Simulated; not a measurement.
Polarisability of the chromium ion Cr2+, [Ar] 3d4, at imaginary frequency. Method: scalar-relativistic Kohn-Sham, LDA (Slater exchange, Perdew-Wang correlation), spin-unpolarised, spherical densities, finite nucleus; Fermi nuclear charge, rms radius 3.6452 fm; computed with a radial shooting solver on a logarithmic mesh with Libxc functionals. Response by self-consistent Sternheimer equations with the Hartree and adiabatic LDA kernel, the relativistic mass of each level held fixed and spin-orbit coupling left out.

w (hartree)  alpha1(iw) (bohr^3)
0.00266                    4.951
0.0143                     4.947
0.0360                     4.927
0.0697                     4.865
0.118                      4.716
0.186                      4.435
0.280                      3.998
0.413                      3.440
0.605                      2.831
0.892                      2.214
1.35                       1.601
2.12                       1.016
3.59                      0.5203
6.94                      0.1921
17.5                     0.04150

Static values: alpha1 = 4.951 bohr^3 (0.7337 angstrom^3; uncoupled 6.160). C6 = 14.89, triple-dipole C9 = 47.82 atomic units. One-pole (London) frequency 4 C6 / (3 alpha1^2) = 0.810 hartree, against 0.851 for minus the highest occupied eigenvalue.

The run behind this took 0.59 s of wall time on one thread (processor not recorded).
